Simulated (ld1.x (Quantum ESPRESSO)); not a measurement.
# Fr (Z = 87): TM semilocal pseudisation with PBEsol, scalar-relativistic reference atom.

```
Element                 : francium (Fr)
Generator               : ld1.x (Quantum ESPRESSO) 7.5
Type                    : norm-conserving Troullier–Martins (semilocal form)
Functional              : PBEsol
Relativity              : scalar-relativistic
Frozen core             : [Rn]
Valence charge          : 1
Reference configuration : 7s1 7p0
Partial waves           : 7p (bound, empty): rc 3.90 bohr; 6d channel at -0.1 Ry: rc 3.15 bohr; 7s (bound): rc 4.05 bohr
Local potential         : the s channel
Core correction         : none
```

Poles of the logarithmic derivatives, all-electron (AE) and pseudo (PS). s: poles at 0.8, 4.3 (AE) and 0.7, 2.5 (PS) Ry. p: poles at -0.8, 1.6 (AE) and 0.1, 2.9 (PS) Ry. d: poles at 0.5, 3.1 (AE) and 0.5, 2.9 (PS) Ry. Test radius 4.38 bohr.

* Cutoffs needed: 6 Ry and 6 Ry (the cutoffs (Ry, on a coarse ladder) from which the occupation-weighted sum of valence levels, in a spherical-Bessel basis at the reference potential, stays within 10 and 1 mRy of its value at 400 Ry)
* Ghost test: no extra level below or beside the all-electron valence levels (p, d, s tested); the semilocal form is local in each channel, so this says nothing of the separable form that plane-wave codes build from it (spherical-Bessel basis up to 400 Ry, 20 bohr box)
* Configuration tests: 1 of 2 tests not solved or not reliable; not counted: 7s0 7p1 (pseudo-atom not self-consistent, printed error +1.3 eV)

Cost: the calculation behind this took 2.6 s of wall time on one thread (processor not recorded).
